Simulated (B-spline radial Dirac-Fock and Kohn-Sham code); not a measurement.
These are calculated numbers from an atomic code on a B-spline grid; the model is relaxed Dirac-Fock hole states (ΔSCF) with Breit and QED corrections and a finite nucleus. Free atoms and ions in their tabulated ground configurations, energies from the vacuum level.

Task: Order these levels by binding energy, lowest first.
A. Rn⁴⁺ 5p3/2
B. Bk⁵⁺ 5d5/2
C. Pb 4f5/2
D. La 4d5/2
E. Hg²⁺ 4f5/2
F. Pu⁶⁺ 5d5/2

Result: D (112.2 eV), E (129.2 eV), C (148.3 eV), A (181.2 eV), F (190.8 eV), B (194.9 eV).
